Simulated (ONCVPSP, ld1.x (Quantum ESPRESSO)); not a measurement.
Pseudopotentials across the periodic table

Generated with ld1.x 7.5 (TM, RRKJ, ultrasoft, PAW), atompaw 4.2 or ONCVPSP 4.0.1. The cutoff is in Ry: for ld1.x and atompaw files where the sum of valence levels is converged to 10 mRy in a Bessel basis, for ONCV files where the hardest occupied wave has 1 mHa per electron of residual kinetic energy. The error is the largest all-electron minus pseudo excitation energy over each file’s own four to seven test configurations (ionisations up to +4, promotions, holes and added fractions of an electron), all of which were solved. The labels leave out finer settings (local radius, basis sizes, second energies), which also bear on the numbers. Spin-polarised tests are not counted. The rows are a selection from randomly drawn settings: files with unsolved tests, undetermined cutoffs or missed reference levels are left out.

A true bound ghost makes a file unfit for plane-wave use even where its test errors are small: the radial tests pick states by their node count and pass the ghost by.

```tsv
element	potential	cutoff (Ry)	largest error (meV)	bound ghosts
Ca	ONCV, LDA (Perdew-Wang 92), non-relativistic, rc 3.40/1.30/2.65/2.60 (spdf), local smoothed, core correction yes, reference 3p6 4s2, qcut 2.5/5.4/3.5/4.8, projectors 2/2/1/2	28	+31	s, f
Ga	ONCV, BLYP, scalar-relativistic, rc 0.90/1.15/1.35 (spd), local smoothed, core correction yes, reference 3s2 3p6 3d10 4s1.75 4p1.25, qcut 15/9.6/12.3, projectors 2/2/2	156	+131	none
Zr	ONCV, PBE, fully relativistic, rc 1.60/2.30/1.75 (spd), local smoothed, core correction yes, reference 4s2 4p6 4d2 5s2, qcut 6.9/6.8/4.8, projectors 2/2/2	38	-416	none
Mo	TM, PBE, scalar-relativistic, rc 2.25/3.10/1.70 (spd), local s, core correction yes, reference 4d5 5s1 5p0	40	-655	none
Ag	ONCV, PBE, fully relativistic, rc 1.55/1.45/1.30 (spd), local smoothed, core correction no, reference 4s2 4p6 4d10 5s1, qcut 8/9.8/7.4, projectors 3/2/2	84	-197	none
Tl	ONCV, PBE, fully relativistic, rc 2.15/2.70 (sp), local smoothed, core correction yes, reference 6s1.75 6p1.25, qcut 2.6/3.5, projectors 2/2	45	-252	none
```

Q: Fill in the row for Cf: ONCV, PBE, scalar-relativistic, rc 2.15/2.70/2.70/1.25 (spdf), local smoothed, core correction yes, reference 5f10 6s2 6p6 7s1.75, qcut 6.4/5.5/3.2/12.5, projectors 2/3/2/2.

A: cutoff 124 Ry, largest error +166 meV, bound ghosts: s.

Q: Fill in the row for Ga: ONCV, PBE, scalar-relativistic, rc 1.75/2.35 (sp), local smoothed, core correction no, reference 4s2 4p1, qcut 3.5/3.5, projectors 2/2.

A: cutoff 22 Ry, largest error +54 meV, bound ghosts: none.

Run times: 8 timed runs behind this took 2.7 to 6.5 s of wall time each (median 4.3 s), on one thread (processor not recorded).
